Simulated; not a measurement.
Be2+, configuration 1s1.5 2p0.5 (fractional occupations, a model configuration).

All-electron calculation, scalar-relativistic Kohn-Sham, SCAN, spin-unpolarised, spherical densities, finite nucleus; meta-GGA in the generalised Kohn-Sham scheme; Fermi nuclear charge, rms radius 2.519 fm. Program: a radial shooting solver on a logarithmic mesh with Libxc functionals.

Energy parts (eV):
total: -309.467
kinetic: 308.584
electron-nucleus: -658.681
Hartree: 87.555
exchange-correlation: -46.925

Orbitals (lengths in bohr, moments of r in powers of bohr; r(max) is where P^2 peaks):
| orbital | occ. | eigenvalue (eV) | <r^4> | r(max) | <r> | <1/r> |
|---|---|---|---|---|---|---|
| 1s | 1.5 | -151.6023 | 0.1215 | 0.2590 | 0.3999 | 3.806 |
| 2p | 0.5 | -20.8659 | 33.18 | 1.484 | 1.858 | 0.6844 |

The highest occupied level is 2p at -20.866 eV. The electron density at the nucleus is 27.88 e/bohr^3 (large components only). Summed over all electrons, <r^2> = 2.412 bohr^2, which gives a Langevin (diamagnetic) susceptibility term of -1.91 x 10^-6 cm^3/mol. The density falls to 0.001 e/bohr^3 at r = 2.79 bohr.

Run time: the run behind this took 0.14 s of wall time on one thread (processor not recorded).
